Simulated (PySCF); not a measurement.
Delta-SCF ions had no search for a lower state. 

[HCB11(CH3)11]- (charge -1, multiplicity 1)

The numbers are results of CAM-B3LYP-D3(BJ)/def2-SVPD // B3LYP-D3(BJ)/def2-SVP (PySCF), not measurements.

- HOMO: -4.87 eV
- vertical detachment energy (Delta-SCF): 5.09 eV
- total energy: -750.6125 Ha
- cost: around 30 core-minutes (rough)

Bonded distances (Å): C1–B2 1.700, C1–B5 1.700, C1–B6 1.700, C1–B7 1.700, C1–B12 1.701, C1–H13 1.091, B2–B5 1.781, B2–B6 1.782, B2–B10 1.779, B2–B11 1.778, B2–C14 1.596, B3–B4 1.791, B3–B7 1.778, B3–B8 1.787, B3–B9 1.792, B3–B12 1.779, B3–C18 1.602, B4–B6 1.777, B4–B7 1.779, B4–B8 1.789, B4–B11 1.791, B4–C22 1.602, B5–B9 1.779, B5–B10 1.778, B5–B12 1.783, B5–C26 1.596, B6–B7 1.782, B6–B11 1.779, B6–C30 1.596, B7–B12 1.781, B7–C34 1.596, B8–B9 1.789, B8–B10 1.788, B8–B11 1.788, B8–C38 1.603, B9–B10 1.791, B9–B12 1.777, B9–C42 1.602, B10–B11 1.791, B10–C46 1.602, B11–C50 1.602, B12–C54 1.596, C14–H15 1.103, C14–H16 1.103, C14–H17 1.103, C18–H19 1.103, C18–H20 1.104, C18–H21 1.104, C22–H23 1.103, C22–H24 1.104, C22–H25 1.103, C26–H27 1.103, C26–H28 1.103, C26–H29 1.103, C30–H31 1.103, C30–H32 1.103, C30–H33 1.103, C34–H35 1.103, C34–H36 1.103, C34–H37 1.103, C38–H39 1.103, C38–H40 1.103, C38–H41 1.103, C42–H43 1.103, C42–H44 1.104, C42–H45 1.103, C46–H47 1.103, C46–H48 1.104, C46–H49 1.104, C50–H51 1.103, C50–H52 1.104, C50–H53 1.103, C54–H55 1.103, C54–H56 1.103, C54–H57 1.103. Angles (°): B2–C1–B5 63.2, B2–C1–B6 63.2, B2–C1–B7 116.0, B2–C1–B12 115.9, B2–C1–H13 117.0, B5–C1–B6 116.0, B5–C1–B7 116.0, B5–C1–B12 63.2, B5–C1–H13 116.9, B6–C1–B7 63.2, B6–C1–B12 115.9, B6–C1–H13 116.9, B7–C1–B12 63.2, B7–C1–H13 116.9, B12–C1–H13 116.9, C1–B2–B5 58.4, C1–B2–B6 58.4, C1–B2–B10 104.1, C1–B2–B11 104.1, C1–B2–C14 121.1, B5–B2–B6 108.0, B5–B2–B10 59.9, B5–B2–B11 108.3, B5–B2–C14 120.2, B6–B2–B10 108.3, B6–B2–B11 60.0, B6–B2–C14 119.7, B10–B2–B11 60.5, B10–B2–C14 125.9, B11–B2–C14 125.6, B4–B3–B7 59.8, B4–B3–B8 60.0, B4–B3–B9 108.0, B4–B3–B12 107.9, B4–B3–C18 121.9, B7–B3–B8 107.6, B7–B3–B9 107.8, B7–B3–B12 60.1, B7–B3–C18 121.2, B8–B3–B9 60.0, B8–B3–B12 107.6, B8–B3–C18 122.8, B9–B3–B12 59.7, B9–B3–C18 122.1, B12–B3–C18 121.2, B3–B4–B6 107.9, B3–B4–B7 59.7, B3–B4–B8 59.9, B3–B4–B11 108.0, B3–B4–C22 122.0, B6–B4–B7 60.1, B6–B4–B8 107.6, B6–B4–B11 59.8, B6–B4–C22 121.0, B7–B4–B8 107.5, B7–B4–B11 107.9, B7–B4–C22 120.9, B8–B4–B11 59.9, B8–B4–C22 123.2, B11–B4–C22 122.2, C1–B5–B2 58.4, C1–B5–B9 104.0, C1–B5–B10 104.1, C1–B5–B12 58.4, C1–B5–C26 120.9, B2–B5–B9 108.3, B2–B5–B10 60.0, B2–B5–B12 108.0, B2–B5–C26 119.7, B9–B5–B10 60.4, B9–B5–B12 59.9, B9–B5–C26 126.0, B10–B5–B12 108.2, B10–B5–C26 125.8, B12–B5–C26 120.0, C1–B6–B2 58.4, C1–B6–B4 104.1, C1–B6–B7 58.4, C1–B6–B11 104.0, C1–B6–C30 121.0, B2–B6–B4 108.3, B2–B6–B7 108.0, B2–B6–B11 59.9, B2–B6–C30 120.2, B4–B6–B7 60.0, B4–B6–B11 60.5, B4–B6–C30 125.6, B7–B6–B11 108.3, B7–B6–C30 119.6, B11–B6–C30 126.0, C1–B7–B3 104.1, C1–B7–B4 104.0, C1–B7–B6 58.4, C1–B7–B12 58.5, C1–B7–C34 121.0, B3–B7–B4 60.5, B3–B7–B6 108.2, B3–B7–B12 60.0, B3–B7–C34 125.7, B4–B7–B6 59.9, B4–B7–B12 108.3, B4–B7–C34 126.0, B6–B7–B12 108.0, B6–B7–C34 120.1, B12–B7–C34 119.6, B3–B8–B4 60.1, B3–B8–B9 60.1, B3–B8–B10 108.3, B3–B8–B11 108.3, B3–B8–C38 121.5, B4–B8–B9 108.3, B4–B8–B10 108.3, B4–B8–B11 60.1, B4–B8–C38 121.7, B9–B8–B10 60.1, B9–B8–B11 108.3, B9–B8–C38 121.4, B10–B8–B11 60.1, B10–B8–C38 121.5, B11–B8–C38 121.7, B3–B9–B5 107.9, B3–B9–B8 59.9, B3–B9–B10 108.0, B3–B9–B12 59.8, B3–B9–C42 122.1, B5–B9–B8 107.6, B5–B9–B10 59.8, B5–B9–B12 60.2, B5–B9–C42 121.0, B8–B9–B10 59.9, B8–B9–B12 107.6, B8–B9–C42 123.1, B10–B9–B12 107.9, B10–B9–C42 122.1, B12–B9–C42 120.9, B2–B10–B5 60.1, B2–B10–B8 107.6, B2–B10–B9 107.9, B2–B10–B11 59.7, B2–B10–C46 121.1, B5–B10–B8 107.6, B5–B10–B9 59.8, B5–B10–B11 107.9, B5–B10–C46 121.2, B8–B10–B9 60.0, B8–B10–B11 59.9, B8–B10–C46 122.9, B9–B10–B11 108.0, B9–B10–C46 122.1, B11–B10–C46 122.0, B2–B11–B4 107.9, B2–B11–B6 60.1, B2–B11–B8 107.6, B2–B11–B10 59.8, B2–B11–C50 120.9, B4–B11–B6 59.7, B4–B11–B8 60.0, B4–B11–B10 108.0, B4–B11–C50 122.2, B6–B11–B8 107.6, B6–B11–B10 107.9, B6–B11–C50 121.1, B8–B11–B10 59.9, B8–B11–C50 123.1, B10–B11–C50 122.0, C1–B12–B3 104.0, C1–B12–B5 58.3, C1–B12–B7 58.4, C1–B12–B9 104.0, C1–B12–C54 121.0, B3–B12–B5 108.3, B3–B12–B7 59.9, B3–B12–B9 60.5, B3–B12–C54 126.0, B5–B12–B7 108.0, B5–B12–B9 60.0, B5–B12–C54 119.7, B7–B12–B9 108.3, B7–B12–C54 120.1, B9–B12–C54 125.7, B2–C14–H15 112.0, B2–C14–H16 112.0, B2–C14–H17 111.0, H15–C14–H16 107.2, H15–C14–H17 107.0, H16–C14–H17 107.3, B3–C18–H19 111.4, B3–C18–H20 112.2, B3–C18–H21 111.9, H19–C18–H20 107.0, H19–C18–H21 106.8, H20–C18–H21 107.1, B4–C22–H23 111.6, B4–C22–H24 112.1, B4–C22–H25 111.9, H23–C22–H24 106.9, H23–C22–H25 106.9, H24–C22–H25 107.1, B5–C26–H27 112.0, B5–C26–H28 111.1, B5–C26–H29 112.0, H27–C26–H28 107.3, H27–C26–H29 107.2, H28–C26–H29 107.0, B6–C30–H31 111.0, B6–C30–H32 112.0, B6–C30–H33 112.1, H31–C30–H32 107.0, H31–C30–H33 107.3, H32–C30–H33 107.2, B7–C34–H35 111.1, B7–C34–H36 112.0, B7–C34–H37 112.0, H35–C34–H36 107.0, H35–C34–H37 107.3, H36–C34–H37 107.2, B8–C38–H39 111.8, B8–C38–H40 111.9, B8–C38–H41 111.9, H39–C38–H40 107.0, H39–C38–H41 107.1, H40–C38–H41 106.9, B9–C42–H43 111.7, B9–C42–H44 112.1, B9–C42–H45 111.8, H43–C42–H44 106.8, H43–C42–H45 107.0, H44–C42–H45 107.1, B10–C46–H47 111.4, B10–C46–H48 112.1, B10–C46–H49 112.0, H47–C46–H48 107.0, H47–C46–H49 106.9, H48–C46–H49 107.0, B11–C50–H51 111.6, B11–C50–H52 112.1, B11–C50–H53 111.8, H51–C50–H52 106.9, H51–C50–H53 106.9, H52–C50–H53 107.1, B12–C54–H55 111.1, B12–C54–H56 112.0, B12–C54–H57 112.0, H55–C54–H56 107.0, H55–C54–H57 107.3, H56–C54–H57 107.2.
Charge -1, spin multiplicity 1.
